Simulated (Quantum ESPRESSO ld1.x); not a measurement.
Species: the radon ion Rn+. Configuration: [Xe] 4f14 5d9 6s2 6p5 6d1 (not the ground configuration). All-electron calculation, Dirac Kohn-Sham, Slater X-alpha with alpha = 1, spin-unpolarised, spherical densities, point nucleus; open shells are shared between the two j in proportion to 2j + 1. Program: ld1.x of Quantum ESPRESSO 7.5.

Normalised radial functions P(r) = r R(r) (large component), r in bohr:

r           6d5/2
0.001746   0.0000
0.002405   0.0000
0.003285   0.0001
0.004488   0.0002
0.006181   0.0005
0.008444   0.0011
0.01154    0.0026
0.01576    0.0057
0.0217     0.0124
0.02965    0.0248
0.0405     0.0457
0.05534    0.0753
0.0762     0.1055
0.1041     0.1108
0.1422     0.0607
0.1943    -0.0487
0.2676    -0.1517
0.3656    -0.1289
0.4994     0.0449
0.6877     0.2354
0.9396     0.2331
1.284     -0.0055
1.754     -0.3356
2.415     -0.5640
3.299     -0.5720
4.507     -0.4088
6.157     -0.2028
8.48      -0.0614
11.58     -0.0105

6d5/2: eigenvalue -6.474 eV, 3 radial nodes at r = 0.171, 0.467, 1.28 bohr, <r> = 3.47 bohr, 90 % of the charge inside 5.24 bohr.

Cost: the calculation behind this took 0.9 s on one thread (processor not recorded).
